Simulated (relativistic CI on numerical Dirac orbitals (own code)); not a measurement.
## One change at a time: Mc11+

Base calculation: Dirac-Coulomb-Breit CI, orbitals from a KLI potential per configuration, model QED (radiative potential, 1s self-energy scaled to tabulated hydrogen-like ionisation energies up to Z = 110 and extrapolated), unscaled Slater integrals.

CI space (outside the closed core [Xe] 4f14 5d10 5f14): 6s²6p⁶6d⁴, 6s²6p⁶6d³7s, 6s²6p⁶6d³6f, 6s²6p⁶6d³7p, 6s²6p⁵6d⁵, 6s²6p⁶6d²7s7p, 6s²6p⁶6d²6f7s, 6s²6p⁶6d³6g, 6s²6p⁶6d³8s, 6s²6p⁶6d²5g7p, 6s²6p⁶6d²7s², 6s²6p⁶6d6f7s², 6s²6p⁶6d7s²7p, 6s²6p⁶6d6g7s², 6s²6p⁶6d7s²8s, 6p⁶6d⁶, 6p⁵6d⁷. Double excitations out of closed p, d and f shells are left out; levels of such configurations are missing from the list, as are those of other unlisted configurations, and high levels can miss mixing partners.

Variants: (1) valence Slater integrals scaled by 0.9; (2) Breit term removed; (3) QED terms removed. Shifts of the energy above 6s²6p⁶6d⁴ ³P0, in cm⁻¹, for the lowest level and the first level of each name with at least 55 % of one term (blank where a level changes its place among those of its configuration and J or its character, or is not in the variant):

```
          Level      Base     Δ(1)     Δ(2)     Δ(3)
  6s²6p⁶6d⁴ ³P0       0.0      0.0      0.0      0.0
  6s²6p⁶6d⁴ ⁵D1   40157.7   +992.2   +887.5    -86.6
  6s²6p⁶6d⁴ ⁵D0   92029.1   +767.3  +1747.2   -173.8
  6s²6p⁶6d⁴ ³H5  104733.0   -537.5  +1804.2   -170.1
  6s²6p⁶6d⁴ ³G4  114475.5  -1354.2  +1818.7   -175.7
  6s²6p⁶6d⁴ ³D1  155849.1   -668.8  +2575.0   -270.7
  6s²6p⁶6d⁴ ³G5  158192.8   -687.9  +2686.3   -267.5
  6s²6p⁶6d⁴ ¹S0  184499.3  -4582.1  +2398.8   -243.8
  6s²6p⁶6d⁴ ¹D2  191510.0  -3790.2  +2626.8   -296.1
6s²6p⁶6d³7s ⁵F1  196997.6   +180.1    -63.0  -1487.3
6s²6p⁶6d³7s ⁵F3  238998.7  +1070.1   +779.2  -1591.6
6s²6p⁶6d³7s ⁵P1  248538.7   -244.1   +711.4  -1581.1
6s²6p⁶6d³7s ³F2  258467.4  -1341.9   +792.3  -1540.1
6s²6p⁶6d³7s ³G3  263537.1  -1613.8   +814.9  -1560.3
```

At this charge energies of transitions that change n are usually good to better than 1 %, and those within a shell (Δn = 0) to a few per cent. Terms inside the open d or f shell come out 10 to 20 % too wide with unscaled integrals. Levels and lines within the n = 5 or 6 shells can be off by up to 10 % or somewhat more, and those that change n by about 2 %, since core polarisation is missing.

Ionisation energy from the two ground configurations alone: base 181.197 eV; valence Slater integrals scaled by 0.9 181.144 eV; Breit term removed 181.338 eV.

LS names give the leading component of a level, which can be under half, so a name can repeat, a term be missing and a line seem to break the LS rules.

Timing: 4 timed runs behind this took 2.6 to 3 s of wall time each, on one thread of Intel Xeon Platinum 8488C (Sapphire Rapids). The hosts were shared, so the times are rough.
